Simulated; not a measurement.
Someone proposes this structure and relaxes it. TeCl3, multiplicity 2.

```xyz
4

Te     0.4061     0.1276     0.5451
Cl     2.1961    -0.0017    -1.0572
Cl    -1.5921    -0.8609     1.6840
Cl    -1.0101     0.7350    -1.1719
```
Charge 0, spin multiplicity 2.

The numbers are results of PBE0/def2-TZVP with def2 ECPs, unrestricted, not measurements.

After 6 energy evaluations the energy has fallen by 1.20 kcal/mol and the intended bonds are there, in a shape that is T-shaped and slightly pyramidal. The end point (Cs): minimum.

Final geometry:
```xyz
4

Te     0.3399     0.0728     0.4924
Cl     2.2428    -0.0014    -1.0131
Cl    -1.5381    -0.8503     1.7227
Cl    -1.0447     0.7788    -1.2020
```

No other multiplicity that converged ends lower. At the end point <S²> = 0.75. Spin–orbit coupling is left out, which matters for heavy atoms. Bonds are judged by distance (1.2 times the sum of covalent radii, 1.32 for bridging hydrogen, 1.5 where pieces are held stiffly; atoms across a flat four-ring of two O, N, S or halogen bridges, and doubly bridged s-block atoms, are not joined).
